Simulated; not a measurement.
Results of a calculation; reference values are marked as such.
Dispersion coefficients C6 (hartree bohr^6) between ground-configuration atoms and ions, from the Casimir-Polder integral (3/pi) of alpha_A(iw) alpha_B(iw). Level of theory: non-relativistic Kohn-Sham, LB94 model potential, spin-polarised, spherical densities, point nucleus (a radial shooting solver on a logarithmic mesh with Libxc functionals). Response by self-consistent Sternheimer equations with the Hartree and adiabatic LDA kernel.

C6        Ne     Mg2+     Al3+     Si4+      P5+      S6+     Cl7+     Ar8+
Ne     6.104
Mg2+   1.760   0.6014
Al3+   1.086   0.3921   0.2609
Si4+  0.7088   0.2671   0.1809   0.1273
P5+   0.4833   0.1884   0.1295  0.09231  0.06770
S6+   0.3412   0.1367  0.09511  0.06856  0.05079  0.03845
Cl7+  0.2479   0.1016  0.07140  0.05197  0.03884  0.02965  0.02303
Ar8+  0.1845  0.07704  0.05462  0.04009  0.03020  0.02322  0.01816  0.01440

Static polarisabilities (bohr^3): Ne ([Ne]) 2.591, Mg2+ ([Ne]) 0.4979, Al3+ ([Ne]) 0.2790, Si4+ ([Ne]) 0.1703, P5+ ([Ne]) 0.1105, S6+ ([Ne]) 0.07513, Cl7+ ([Ne]) 0.05301, Ar8+ ([Ne]) 0.03854. The combination rule 2 Ca Cb / ((alpha_b/alpha_a) Ca + (alpha_a/alpha_b) Cb) gives 0.6646 for Ne-Si4+, against 0.7088 from the integral.

Time and hardware: 8 timed runs behind this took 0.23 to 3 s of wall time each (median 0.24 s), on one thread (processor not recorded).
